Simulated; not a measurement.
An input meant for the cluster WS₂ (charge 0, singlet).

```yaml
crystal:
  periodic: [false, false, false]
  atoms:
    - {symbol: W, position_ang: [0.826907, 0.100798, 0.013119]}
    - {symbol: S, position_ang: [-0.218560, -1.694948, 0.344406]}
    - {symbol: S, position_ang: [-0.608357, 1.594150, -0.357525]}
basis:
  gaussian: {orbitals: def2-mTZVPP, fitting: {mean_field: cc-pVTZ-jkfit}, nuclear_model: gaussian}
magnetization: {spin_polarized: true, initial_magnetization: 1}
hamiltonian: {xc: {name: wB97}}
scf: {omitted_lower_state_checks: [starts]}
output: {forces: true}
```

```sh
$ dft run in.yaml --threads 2 --pin off --events-out ev --progress --plain --max-ram 4352MiB
```

It prints (some lines left out):

```
Error: a molecule whose nuclei and cores have a total charge of 46 cannot have a net charge of 0 together with 1 unpaired electrons
```

In this input the number of unpaired electrons doesn't fit the electron count. The input was rejected before any iteration.

Cost: the run behind this (3 atoms in its input) lasted 0.05 s of wall time on 2 threads of Arm Neoverse N1. The host was shared, so the time is rough. The program was a development build.
